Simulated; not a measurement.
One geometry of W(NH)2(CH2SiH3)2 (C₂H₁₂N₂Si₂W), several levels of theory.

```yaml
crystal:
  periodic: [false, false, false]
  atoms:
    - {symbol: W, position_ang: [0.205863, -0.000237, 0.102419]}
    - {symbol: N, position_ang: [0.141023, 0.000596, 1.863571]}
    - {symbol: H, position_ang: [0.560281, 0.000253, 2.791110]}
    - {symbol: N, position_ang: [1.840135, -0.002856, -0.556469]}
    - {symbol: H, position_ang: [2.854921, -0.004368, -0.476613]}
    - {symbol: C, position_ang: [-0.737676, 1.776923, -0.557783]}
    - {symbol: Si, position_ang: [-0.024631, 3.421236, 0.014584]}
    - {symbol: H, position_ang: [-0.725199, 1.754886, -1.666203]}
    - {symbol: H, position_ang: [-1.791199, 1.719481, -0.215493]}
    - {symbol: H, position_ang: [-0.093916, 3.528653, 1.502764]}
    - {symbol: H, position_ang: [1.401736, 3.554062, -0.409403]}
    - {symbol: H, position_ang: [-0.786001, 4.573972, -0.567883]}
    - {symbol: C, position_ang: [-0.742464, -1.775728, -0.555515]}
    - {symbol: Si, position_ang: [-0.041639, -3.420687, 0.030075]}
    - {symbol: H, position_ang: [-1.797448, -1.711136, -0.218851]}
    - {symbol: H, position_ang: [-0.724302, -1.759385, -1.663887]}
    - {symbol: H, position_ang: [1.389339, -3.560061, -0.376155]}
    - {symbol: H, position_ang: [-0.129107, -3.522767, 1.517673]}
    - {symbol: H, position_ang: [-0.799716, -4.572835, -0.557911]}
basis:
  gaussian: {orbitals: def2-TZVP, initial_orbitals: start.molden}
correlation: {method: mp2}
scf: {omitted_lower_state_checks: [starts]}
output: {orbitals: {seedname: orbitals}}
```

The file start.molden holds the orbitals of an earlier run on this structure, at another level or in another basis.

```sh
$ dft run in.yaml --threads 4 --pin off --events-out ev --progress --plain --max-ram 4787MiB
```

It prints (some lines left out):

```
Functional definition: HF
2196 factors; integrals over basis functions are off by at most 1.7e-3 eV
mean field evaluation 1: about -22746.1930 eV, gradient 3.5e1 eV
mean field evaluation 2: about -22747.7040 eV, gradient 1.7e0 eV
mean field evaluation 4: about -22748.1700 eV, gradient 3.3e-2 eV
mean field evaluation 8: about -22748.1700 eV, gradient 1.6e-6 eV
mean field -22748.16998820 eV, -835.9798278028 hartree, gradient 7.2e-6 eV, S^2 0.000000; 0 other end points of the search recorded, 0 dependent functions left out
14 core orbitals not correlated: weight in the atoms' cores, before any rotation towards them, 1.000 or more for the frozen orbitals, at most 0.000 for the correlated occupied ones
reference -22748.16998820 eV, -835.9798278028 hartree; 26, 26 occupied and 270, 270 virtual orbitals, 2196 factors
second order -39.78118189 eV of doubles, -0.00000000 eV of singles
Total energy: -22787.95117009 eV, -837.4417592728 hartree
Checks for a lower state left out: starts
```

Run time 10 s (4 threads of Arm Neoverse V1 on a shared host), peak host memory 1.1 GiB.

The first input with `hamiltonian: {xc: {name: r2SCANh}, dispersion: d4}` and without the key `correlation` (abridged; 15 s):

```
Functional definition: r2SCANh
mean field -22830.43261440 eV, -839.0029235562 hartree, gradient 2.1e-5 eV, S^2 0.000000
Total energy: -22830.59534352 eV, -839.0089037410 hartree
Checks for a lower state left out: starts
```

First input, but with `hamiltonian: {xc: r2scan, dispersion: d4}`, `output: {forces: true, orbitals: {seedname: orbitals}}` and without the key `correlation` (abridged; 14 s):

```
Functional definition: r2SCAN
mean field -22831.61864266 eV, -839.0465092906 hartree, gradient 1.9e-5 eV, S^2 0.000000
Total energy: -22831.76927590 eV, -839.0520449603 hartree
Atom 0 force     0.245541    -0.001773     0.182461 eV/Å
Atom 1 force     0.076055     0.000276     0.150537 eV/Å
Atom 2 force    -0.127841     0.000137    -0.309185 eV/Å
Atom 3 force     0.169246    -0.000103     0.018470 eV/Å
Atom 4 force    -0.336989     0.000685    -0.015024 eV/Å
Atom 5 force    -0.197803     0.125961    -0.148414 eV/Å
Atom 6 force     0.001292    -0.021389     0.000075 eV/Å
Atom 7 force    -0.006666     0.016576     0.284663 eV/Å
Atom 8 force     0.266630     0.026048    -0.090013 eV/Å
Atom 9 force    -0.000769    -0.023617    -0.153710 eV/Å
Atom 10 force    -0.152042    -0.028163     0.035111 eV/Å
Atom 11 force     0.076394    -0.128343     0.058703 eV/Å
Atom 12 force    -0.198001    -0.125929    -0.148754 eV/Å
Atom 13 force     0.002539     0.021333     0.000102 eV/Å
Atom 14 force     0.266551    -0.027935    -0.088592 eV/Å
Atom 15 force    -0.007958    -0.014921     0.285165 eV/Å
Atom 16 force    -0.153237     0.029090     0.033055 eV/Å
Atom 17 force     0.000995     0.023099    -0.154038 eV/Å
Atom 18 force     0.076065     0.128969     0.059389 eV/Å
Dipole moment:    -0.046183     0.000027    -0.044868 e Å
Checks for a lower state left out: starts
```

First input, but with `hamiltonian: {xc: pbe}`, `correlation: {method: rpa}` and without the key `output` (abridged; 19 s):

```
Functional definition: PBE
mean field -22821.21379732 eV, -838.6641382771 hartree, gradient 1.9e-6 eV, S^2 0.000000
14 core orbitals not correlated: weight in the atoms' cores, before any rotation towards them, 1.000 or more for the frozen orbitals, at most 0.000 for the correlated occupied ones
Total energy: -22807.45184234 eV, -838.1583957597 hartree
Checks for a lower state left out: starts
```

First input, but with `gaussian: {orbitals: def2-SVP, initial_orbitals: start.molden}`, `hamiltonian: {xc: pbe, dispersion: d4}` and without the key `correlation` (abridged; 3.4 s):

```
Functional definition: PBE
mean field -22809.34617323 eV, -838.2280111359 hartree, gradient 1.7e-5 eV, S^2 0.000000
Total energy: -22809.91654863 eV, -838.2489720454 hartree
Checks for a lower state left out: starts
```

The first input with `gaussian: {orbitals: def2-SVP, initial_orbitals: start.molden}`, `hamiltonian: {xc: pbe0, dispersion: d4}` and without the key `correlation` (abridged; 4.8 s):

```
Functional definition: PBE0
mean field -22809.70538021 eV, -838.2412117491 hartree, gradient 2.3e-5 eV, S^2 0.000000
Total energy: -22810.20135096 eV, -838.2594383379 hartree
Checks for a lower state left out: starts
```

First input, but with `gaussian: {orbitals: def2-SVP, initial_orbitals: start.molden}`, `correlation: {method: ccsd_t}` (abridged; 2.5 min):

```
Functional definition: HF
mean field -22735.98510532 eV, -835.5320416163 hartree, gradient 2.9e-6 eV, S^2 0.000000
14 core orbitals not correlated: weight in the atoms' cores, before any rotation towards them, 1.000 or more for the frozen orbitals, at most 0.000 for the correlated occupied ones
second order -33.71295275 eV of doubles, -0.00000000 eV of singles
cycle   1  -32.31913378 eV  change     1.4e0 eV  update   2.6e-1
cycle   2  -33.80135816 eV  change    -1.5e0 eV  update   1.4e-1
cycle   3  -34.28686020 eV  change   -4.9e-1 eV  update   4.0e-2
cycle   4  -34.29269457 eV  change   -5.8e-3 eV  update   1.4e-2
cycle   5  -34.29149440 eV  change    1.2e-3 eV  update   4.7e-3
cycle   6  -34.29377573 eV  change   -2.3e-3 eV  update   1.9e-3
cycle   7  -34.29245108 eV  change    1.3e-3 eV  update   1.0e-3
cycle   8  -34.29240756 eV  change    4.4e-5 eV  update   3.4e-4
cycle   9  -34.29267190 eV  change   -2.6e-4 eV  update   1.4e-4
cycle  10  -34.29254574 eV  change    1.3e-4 eV  update   4.3e-5
cycle  11  -34.29249750 eV  change    4.8e-5 eV  update   1.7e-5
perturbative correction -1.59932646 eV, -0.0587741635 hartree
Total energy: -22771.87692928 eV, -836.8510418185 hartree
Checks for a lower state left out: starts
```

Geometry: r2SCAN-D4/def2-SVP.

In the def2 sets W takes a core potential; there is no spin–orbit coupling. Correlated methods freeze 14 core orbitals; core or outer-core shells of W are correlated, in sets that lack core-valence functions.
